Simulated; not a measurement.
`[CH3][Al]([CH3])[Cl]` + `C[N](C)[Hf]([OH])([Cl])[N](C)C` → `C[O][Hf]([Cl])([N](C)C)[N](C)C` + `[CH3][AlH][Cl]`  (substitution at a C–Al bond)

Gas-phase electronic energies from the program, PBE0-D4/def2-TZVP geometries. CCSD(T)/CBS adds triple-zeta CCSD(T) − MP2 to the extrapolated MP2 energy (def2 sets, frozen cores). DFT in def2-TZVPP. def2 core potentials past Kr. For Hf outer-core shells are correlated without core-valence functions, which leaves a few kJ/mol of doubt a bond. One conformer a species, not always the lowest.

Q: Is it downhill or uphill in electronic energy at CCSD(T)/CBS, and by how much? (Estimate.)

A: Computed: Uphill: ΔE = +23.2 kcal/mol.

Q: What do these levels give: LDA (SPW92), r2SCAN-D4, BHLYP-D4, ωB97X-V, B2PLYP, revPBE, r2SCAN, PBE0, r2SCANh, RPA@PBE/def2-TZVPP, SCS-MP2/def2-TZVPP, CCSD/CBS(def2)? (An estimate is asked.)

A: the program gave: LDA (SPW92) 22.5, r2SCAN-D4 23.2, BHLYP-D4 21.0, ωB97X-V 21.3, B2PLYP 21.8, revPBE 22.1, r2SCAN 23.4, PBE0 22.6, r2SCANh 23.4, RPA@PBE/def2-TZVPP 19.2, SCS-MP2/def2-TZVPP 21.3, CCSD/CBS(def2) 23.0 kcal/mol.

Largest T1 diagnostic among the species: 0.014.

At CCSD(T), def2-SVP lies −6.6 kcal/mol from the extrapolated value and def2-TZVPP −1.5 kcal/mol. Leaving LDA and LC-ωPBE aside and taking each functional with its dispersion term where it has one, the values, not all of them listed here, spread over 2.8 kcal/mol, from B97M-V to r2SCAN0-D4. In def2-TZVPP, CCSD(T) changes the Hartree–Fock value by +3.0 kcal/mol (the triples alone add +0.1 kcal/mol) and MP2 changes it by +4.6 kcal/mol.

Wall times of runs on species here (7 to 25 atoms): CCSD(T)/def2-SVP single point (4 runs), 1.1 to 12 s each on 2 to 4 threads, plus one NVIDIA H100 GPU for 2 of the runs; PBE0-D4/def2-TZVP vibrational analysis (2 runs), 58 s to 3.2 min each on 2 threads. The processor was AMD EPYC 7R13 (where recorded). Some hosts and some GPUs were shared, and the program was a development build.
